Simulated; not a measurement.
Input (CCSD(T)/aug-cc-pVDZ):

Input:
```yaml
crystal:
  periodic: [false, false, false]
  atoms:
    - {symbol: C, position_ang: [-1.47973244, 0.22493422, 0.26101018]}
    - {symbol: C, position_ang: [-0.56098924, -1.01898800, 0.19789794]}
    - {symbol: C, position_ang: [0.66397560, -0.08284509, 0.24969577]}
    - {symbol: C, position_ang: [-0.28337810, 1.10566747, -0.16997662]}
    - {symbol: N, position_ang: [1.76012781, -0.36693443, -0.60188157]}
    - {symbol: H, position_ang: [-1.79594478, 0.44810131, 1.28030313]}
    - {symbol: H, position_ang: [-2.35483935, 0.23384940, -0.38659747]}
    - {symbol: H, position_ang: [-0.60627575, -1.51340643, -0.77285418]}
    - {symbol: H, position_ang: [-0.65838634, -1.76518574, 0.98554303]}
    - {symbol: H, position_ang: [0.99352857, 0.08912077, 1.28489338]}
    - {symbol: H, position_ang: [-0.12850974, 2.06102873, 0.32922673]}
    - {symbol: H, position_ang: [-0.25073914, 1.24936067, -1.24984252]}
    - {symbol: H, position_ang: [2.44101704, 0.39306058, -0.48926457]}
basis:
  gaussian:
    orbitals: aug-cc-pVDZ
magnetization: {spin_polarized: true, initial_magnetization: 1}
correlation: {method: ccsd_t, electrons: outside_noble_gas}
output: {forces: true}
```

Output:

```
Functional definition: HF
integrals: 1.36 GiB planned
1854 factors; integrals over basis functions are off by at most 7.9e-4 eV
mean field: 1.18 GiB planned
mean field evaluation 1: about -5723.4871 eV, gradient 2.9e1 eV
mean field evaluation 2: about -5723.4966 eV, gradient 2.9e1 eV
mean field evaluation 4: about -5728.6644 eV, gradient 3.9e0 eV
mean field evaluation 8: about -5728.8676 eV, gradient 2.2e-1 eV
mean field evaluation 16: about -5727.6778 eV, gradient 1.3e1 eV
mean field evaluation 32: about -5726.7039 eV, gradient 3.5e-1 eV
mean field -5728.86920388 eV, -210.5320600757 hartree, gradient 2.6e-6 eV, S^2 0.763244; 1 other end points of the search recorded, 0 dependent functions left out
determinant -5728.86920388 eV, -210.5320600757 hartree, with singles and doubles -5750.22315384 eV, -211.3168032624 hartree
determinant -5726.70633489 eV, -210.4525761063 hartree, with singles and doubles -5748.13196329 eV, -211.2399534270 hartree
5 core orbitals not correlated
reference -5728.86920388 eV, -210.5320600757 hartree; 15, 14 occupied and 167, 168 virtual orbitals, 1854 factors
densities: 7.45 GiB planned
second order -19.64941439 eV of doubles, -0.00000000 eV of singles
coupled cluster: 6.75 GiB planned
cycle   1  -21.27557586 eV  change   -7.4e-1 eV  update   3.2e-2
cycle   2  -21.31207712 eV  change   -3.7e-2 eV  update   7.8e-3
cycle   3  -21.31570145 eV  change   -3.6e-3 eV  update   4.5e-3
cycle   4  -21.31652377 eV  change   -8.2e-4 eV  update   1.6e-3
cycle   5  -21.31716055 eV  change   -6.4e-4 eV  update   8.1e-4
cycle   6  -21.31758128 eV  change   -4.2e-4 eV  update   4.4e-4
cycle   7  -21.31779917 eV  change   -2.2e-4 eV  update   2.5e-4
cycle   8  -21.31792597 eV  change   -1.3e-4 eV  update   1.7e-4
cycle   9  -21.31792066 eV  change    5.3e-6 eV  update   1.2e-4
cycle  10  -21.31786749 eV  change    5.3e-5 eV  update   7.8e-5
cycle  11  -21.31786800 eV  change   -5.1e-7 eV  update   4.4e-5
cycle  12  -21.31786345 eV  change    4.5e-6 eV  update   1.9e-5
cycle  13  -21.31786435 eV  change   -9.0e-7 eV  update   8.7e-6
cycle  14  -21.31786482 eV  change   -4.6e-7 eV  update   3.8e-6
cycle  15  -21.31786456 eV  change    2.6e-7 eV  update   1.7e-6
cycle  16  -21.31786461 eV  change   -4.6e-8 eV  update   8.1e-7
perturbative correction -0.75812271 eV, -0.0278604957 hartree
the calculation of the forces begins
Total energy: -5750.94519120 eV, -211.3433376459 hartree
Atom 0 at    -1.479732     0.224934     0.261010 Å, force    -0.143698     0.008022    -0.000781 eV/Å
Atom 1 at    -0.560989    -1.018988     0.197898 Å, force     0.006244    -0.125555     0.030157 eV/Å
Atom 2 at     0.663976    -0.082845     0.249696 Å, force    -0.231305     0.197177     0.267008 eV/Å
Atom 3 at    -0.283378     1.105667    -0.169977 Å, force     0.116008     0.015215     0.019614 eV/Å
Atom 4 at     1.760128    -0.366934    -0.601882 Å, force     0.347741    -0.501215    -0.578179 eV/Å
Atom 5 at    -1.795945     0.448101     1.280303 Å, force    -0.110682     0.097083     0.468127 eV/Å
Atom 6 at    -2.354839     0.233849    -0.386597 Å, force    -0.392883     0.002391    -0.290634 eV/Å
Atom 7 at    -0.606276    -1.513406    -0.772854 Å, force    -0.016759    -0.193337    -0.458370 eV/Å
Atom 8 at    -0.658386    -1.765186     0.985543 Å, force    -0.039518    -0.338749     0.353036 eV/Å
Atom 9 at     0.993529     0.089121     1.284893 Å, force     0.119079     0.057362     0.408540 eV/Å
Atom 10 at    -0.128510     2.061029     0.329227 Å, force     0.071980     0.436247     0.229334 eV/Å
Atom 11 at    -0.250739     1.249361    -1.249843 Å, force     0.011926     0.035516    -0.514228 eV/Å
Atom 12 at     2.441017     0.393061    -0.489265 Å, force     0.261867     0.309845     0.066376 eV/Å
Dipole moment:    -0.123209     0.297047     0.239689 e Å
```

It need not be the lowest isomer of its formula.
